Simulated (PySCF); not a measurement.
Members of one series of related molecules.

All values: CAM-B3LYP/def2-SVPD (PySCF) at GFN2-xTB geometries, gas phase, one conformer each. Core orbitals are frozen in the response; Δα² is half the sum of the squared differences of the principal polarisabilities.

Question: Rank by HOMO energy, highest first.
A. `C=CC(F)(F)C#CC`
B. `C#C[C@@](F)(C#CC)C=C`
C. `C=C[C@](C)(F)C#CC`

Answer: C (-8.83 eV), B (-8.96 eV), A (-9.20 eV).

All values together:

```csv
SMILES,change,formula,μ (D),HOMO (eV),LUMO (eV),α (Å³),Δα (Å³),electrons,α per electron (Å³)
C=C[C@H](F)C#CC,parent,C6H7F,2.43,-8.87,0.77,10.85,5.77,52,0.209
C#C[C@@](F)(C#CC)C=C,H on C replaced by ethynyl,C8H7F,2.35,-8.96,0.78,13.85,5.95,64,0.216
C=CC(F)(F)C#CC,H on C replaced by F,C6H6F2,3.27,-9.20,0.51,10.90,5.84,60,0.182
C=C[C@](C)(F)C#CC,H on C replaced by CH3,C7H9F,2.21,-8.83,1.12,12.58,5.93,60,0.210
```

Conformers: `[CH2:1]=[CH:2][C@H:3]([F:4])[C:5]#[C:6][CH3:7]` with C1–C2–C3–F4 -136°; `[CH:1]#[C:2][C@@:3]([F:4])([C:5]#[C:6][CH3:7])[CH:8]=[CH2:9]` with C2–C3–C8–C9 121°; `[CH2:1]=[CH:2][C:3]([F:4])([F:5])[C:6]#[C:7][CH3:8]` with C1–C2–C3–F4 -15°; `[CH2:1]=[CH:2][C@:3]([CH3:4])([F:5])[C:6]#[C:7][CH3:8]` with C1–C2–C3–C4 117°.

Give the shifts from the parent, `C=C[C@H](F)C#CC`.

```csv
SMILES,change in μ (D),change in HOMO (eV),change in LUMO (eV),change in mean α (Å³)
C#C[C@@](F)(C#CC)C=C,-0.08,-0.09,+0.01,+3.00
C=CC(F)(F)C#CC,+0.84,-0.33,-0.26,+0.05
C=C[C@](C)(F)C#CC,-0.22,+0.04,+0.35,+1.73
```

Time and hardware: 4 timed runs behind this (TDDFT CAM-B3LYP/def2-SVPD; inputs of 14 to 17 atoms) took 43 to 74 s of wall time each, on one thread of Arm Neoverse V2. The hosts were shared with other jobs.
